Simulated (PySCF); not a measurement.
## Gas-phase basicity (−ΔG): calculation against experiment

Energies: ωB97X-D3(BJ)/def2-TZVP (PySCF, density fitting, integration grid level 2) on PBE0-D3(BJ)/def2-SVP structures. ωB97X-D3(BJ) is ωB97X-V with D3(BJ) in place of VV10. Thermal corrections: PBE0-D3(BJ)/def2-SVP frequencies, unscaled, ideal gas at 298.15 K and 1 bar, quasi-RRHO entropy.

| molecule | computed / kJ/mol | measured / kJ/mol | difference |
| --- | --- | --- | --- |
| methyl chloride, `CCl` (CH3Cl) | 629 | 621 | 8 |
| 1,2-difluorobenzene, `Fc1ccccc1F` (C6H4F2) | 723 | 703 | 20 |
| cyclobutene, `C1=CCC1` (C4H6) | 742 | 754 | -12 |
| `CCOC` (C3H8O) | 788 | 781 | 7 |
| propargylamine, `C#CCN` (C3H5N) | 863 | 854 | 10 |
| `CN(C)CC(F)(F)F` (C4H8F3N) | 881 | 872 | 9 |

Measured values: NIST Chemistry WebBook, evaluated or the median of agreeing entries. Evaluated proton affinities, basicities and acidities carry uncertainties of about 8 kJ/mol, some more. Mean signed difference 7.0 kJ/mol, mean absolute 10.9 kJ/mol, over these rows.

Notes. methyl chloride: the best site listed is a halogen, a weak base; protonation of a C–C, C–H or other σ bond isn't listed and may be favoured.

**Question.** What do calculation and experiment give for `C=C=S` (C2H2S)?

**Answer.** Computed 815 kJ/mol, measured 795 kJ/mol.

Differences come from unrounded values, so a last digit can differ from that of the printed terms.

Cost: 7 timed runs behind this (inputs of 5 to 16 atoms) needed 41 s to 47 min of wall time each (median 4.8 min), on one thread of various AMD EPYC, Arm Neoverse and Intel Xeon processors. The hosts were shared with other jobs.
